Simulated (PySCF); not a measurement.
PySCF was given this input:
```python
from pyscf import gto, scf, dft

mol = gto.Mole()
mol.atom = '''
    B     0.75108864    0.17804317    0.98420099
    Cl    0.22943563    0.66383450    2.52561352
    H     1.97310354    0.16020942    0.74249449
    N    -0.16680429   -0.02278843   -0.03480585
    C     0.16750438   -0.34118093   -1.38488709
    C    -0.48144615   -1.64323126   -1.80101078
    C    -0.39982774    0.71940057   -2.35098402
    H    -1.11381462    0.11722061    0.10454494
    H     1.18433119   -0.43706263   -1.55111807
    H    -0.32724591   -1.95043434   -2.75471913
    H    -0.15658189   -2.47740717   -1.13199151
    H    -1.58424699   -1.60624067   -1.68643230
    H    -0.15495283    0.48568823   -3.40252248
    H    -1.49044691    0.81903219   -2.29220028
    H     0.02317885    1.73132268   -2.10229539
'''
mol.basis = 'sto-3g'
mol.verbose = 4
mol.build()

mf = dft.RKS(mol)
mf.xc = 'r2scan'
mf.kernel()
g = mf.nuc_grad_method()
grad = g.kernel()
```

Question: Predict the Mulliken (on the basis functions themselves) charges in atom order from R2SCAN/STO-3G, gradient (PySCF).

Answer: B1 0.26, Cl2 -0.22, H3 -0.05, N4 -0.38, C5 0.02, C6 -0.25, C7 -0.22, H8 0.23, H9 0.11, H10 0.10, H11 0.08, H12 0.07, H13 0.08, H14 0.08, H15 0.08

Question: What is the computed HOMO-LUMO gap (R2SCAN/STO-3G, gradient)?

Answer: 7.40 eV

Question: What nuclear repulsion energy does R2SCAN/STO-3G, gradient give?

Answer: 275.2521 Eh

Question: What total energy does R2SCAN/STO-3G, gradient give?

Answer: -17742.9485 eV
